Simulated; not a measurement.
Start from `[Ag][I]` and change one element to get `[Cu][I]`.

PBE0-D4/def2-TZVP geometries, multiplicity 1.

Elements past krypton have def2 core potentials. Outer-core shells of Ag, I are correlated without core-valence functions. Scalar relativity is left out up to krypton. Spin–orbit coupling is left out.

```json
{"property": "ideal-gas entropy at 298 K and 1 bar (rigid rotor, harmonic PBE0-D4/def2-TZVP) / J/(mol·K)", "`[Ag][I]`": "265"}
{"property": "LUMO energy (B3LYP/def2-TZVPP) / eV", "`[Ag][I]`": "-3.45"}
{"property": "LUMO energy (PBE0/def2-TZVPP) / eV", "`[Ag][I]`": "-3.09"}
{"property": "HOMO energy (PBE0/def2-TZVPP) / eV", "`[Ag][I]`": "-6.80"}
{"property": "vertical ionisation energy (CCSD(T)/def2-TZVPP) / eV", "`[Ag][I]`": "8.82"}
{"property": "HOMO energy (PBE/def2-TZVPP) / eV", "`[Ag][I]`": "-5.84"}
```

**Question.** What does the change do to each property? (Estimate.)

**Answer.** The program gave:
```
                                                                                  property  `[Cu][I]`  shift
ideal-gas entropy at 298 K and 1 bar (rigid rotor, harmonic PBE0-D4/def2-TZVP) / J/(mol·K)        256     -9
                                                       LUMO energy (B3LYP/def2-TZVPP) / eV      -3.25   0.20
                                                        LUMO energy (PBE0/def2-TZVPP) / eV      -2.87   0.22
                                                        HOMO energy (PBE0/def2-TZVPP) / eV      -6.82  -0.02
                                      vertical ionisation energy (CCSD(T)/def2-TZVPP) / eV       8.93   0.11
                                                         HOMO energy (PBE/def2-TZVPP) / eV      -5.72   0.12
```

B3LYP here is the variant with VWN-RPA as its local correlation; programs differ in this.

Wall-clock times of runs on species here (2 atoms): PBE0-D4/def2-TZVPP single point (2 runs), 0.8 to 1.3 s each on 2 to 4 threads; CCSD(T)/def2-TZVPP single point, 3.6 s on 4 threads; PBE0-D4/def2-TZVP relaxation (2 runs), 4.1 to 7 s each on 2 to 4 threads; PBE0-D4/def2-TZVP vibrational analysis (2 runs), 9 to 19 s each on 2 to 4 threads. They ran on AMD EPYC 7R13 or Intel Xeon Platinum 8259CL. The hosts were shared, and the program was a development build.
